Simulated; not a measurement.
`CCC(=N)F` + `C[SiH2]O` → `C[SiH2]OC(=N)F` + ethane  (substitution at a C–C bond)

Isolated molecules relaxed with PBE0-D4/def2-TZVP; ΔE leaves out vibrations. CCSD(T)/CBS adds triple-zeta CCSD(T) − MP2 to the extrapolated MP2 energy (def2 sets, frozen cores). This one scheme is used for every species. Functionals use def2-TZVPP. B3LYP here is the variant with VWN-RPA as its local correlation; programs differ in this. HSE06 is defined as in plane-wave codes. Each species was taken in one conformer, which may not be the lowest.

| level | ΔE (kJ/mol) | difference from CCSD(T)/CBS |
| --- | --- | --- |
| r2SCAN-D4 | 11.2 | -13.0 |
| PBE0-D4 | 12.7 | -11.5 |
| HSE06-D4 | 12.6 | -11.6 |
| CAM-B3LYP-D4 | 13.7 | -10.5 |
| PBE | 14.0 | -10.2 |
| r2SCAN | 11.5 | -12.7 |
| B3LYP | 14.8 | -9.4 |
| r2SCANh | 11.6 | -12.6 |
| BHLYP | 13.8 | -10.4 |
| RPA@PBE/def2-TZVPP | 20.3 | -3.9 |
| HF/def2-SVP | 1.0 | -23.2 |
| MP2/def2-SVP | 11.0 | -13.2 |
| SCS-MP2/def2-TZVPP | 22.0 | -2.2 |
| CCSD/def2-TZVPP | 20.5 | -3.7 |
| CCSD(T)/def2-TZVPP | 20.6 | -3.6 |
| MP2/CBS(def2) | 26.4 | 2.2 |
| CCSD(T)/CBS | 24.2 | 0 |

Largest T1 diagnostic among the species: 0.013.

In def2-TZVPP, CCSD(T) changes the Hartree–Fock value by +10.5 kJ/mol (the triples alone add +0.2 kJ/mol) and MP2 changes it by +12.7 kJ/mol. Leaving LDA and LC-ωPBE aside and taking each functional with its dispersion term where it has one, the values, not all of them listed here, spread over 7.2 kJ/mol, from B97M-V to B2PLYP. LDA lies −5.2 kJ/mol from PBE without D4. At CCSD(T), def2-SVP lies −14.5 kJ/mol from the extrapolated value and def2-TZVPP −3.6 kJ/mol.

CCSD(T)/CBS has its own doubt, a few kJ/mol and more with outer-core shells, so smaller differences from it don't rank the levels.

Wall times of runs on species here (8 to 12 atoms): PBE0-D4/def2-TZVPP single point (4 runs), 0.65 to 3.8 s each; LC-wPBE/def2-TZVPP single point (3 runs), 2 to 3.3 s each; CCSD(T)/def2-SVP single point (4 runs), 0.5 to 11 s each; r2SCAN-D4/def2-TZVPP single point (4 runs), 1.1 to 7.5 s each; PBE0-D4/def2-TZVP relaxation (4 runs), 2.7 to 50 s each; PBE0-D4/def2-TZVP vibrational analysis (4 runs), 20 s to 3.5 min each. They ran on 2 to 4 threads of Arm Neoverse V1 (where recorded). Some hosts were shared, so the times are rough. The program was a development build.
